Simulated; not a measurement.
Gas-phase electronic energies from the program, PBE0-D4/def2-TZVP geometries. CCSD(T)/CBS is the MP2 limit (def2-TZVPP, def2-QZVPP) plus CCSD(T) − MP2 in def2-TZVPP, frozen cores. This one scheme is used for every species. Functionals use def2-TZVPP. def2 core potentials past Kr. For I outer-core shells are correlated without core-valence functions, which leaves a few kJ/mol of doubt a bond. Each species was taken in one conformer, which may not be the lowest.

Reaction (substitution at a C–N bond): `NC(F)[SiH2]Cl` + HI → `FC(I)[SiH2]Cl` + NH₃

CCSD(T)/CBS gives +0.03 eV.

(1) Another level gave +0.20 eV. Which?
A. ωB97X-V/def2-TZVPP
B. HF/def2-TZVPP
C. SCS-MP2/def2-TZVPP
D. PBE/def2-TZVPP

Largest T1 diagnostic among the species: 0.011.

## Answers

(1) A. ωB97X-V 0.20, SCS-MP2/def2-TZVPP 0.08, PBE 0.15, HF/def2-TZVPP 0.30 eV.

In def2-TZVPP, CCSD(T) changes the Hartree–Fock value by −0.18 eV (the triples alone add −0.04 eV) and MP2 changes it by −0.26 eV. From PBE to PBE0 (25 % exact exchange), in def2-TZVPP and without D4, ΔE moves by +0.04 eV. The D4 term adds −0.07 eV with B3LYP and −0.03 eV with PBE0; it sums over pairs of atoms, weighted by their polarisabilities, and B3LYP, whose exchange is more repulsive, gets the larger term.

B3LYP here is the variant with VWN-RPA as its local correlation; programs differ in this.

CCSD(T)/CBS has its own doubt, a few kJ/mol and more with outer-core shells, so smaller differences from it don't rank the levels.

Wall-clock times of runs on species here (2 to 10 atoms): PBE0-D4/def2-TZVPP single point (4 runs), 0.35 to 3.9 s each; CCSD(T)/def2-TZVPP single point (4 runs), 0.8 s to 4.2 min each. They ran on 2 to 4 threads of AMD EPYC 7R13 or Arm Neoverse V1 (where recorded). Some hosts were shared, so the times are rough. The program was a development build.
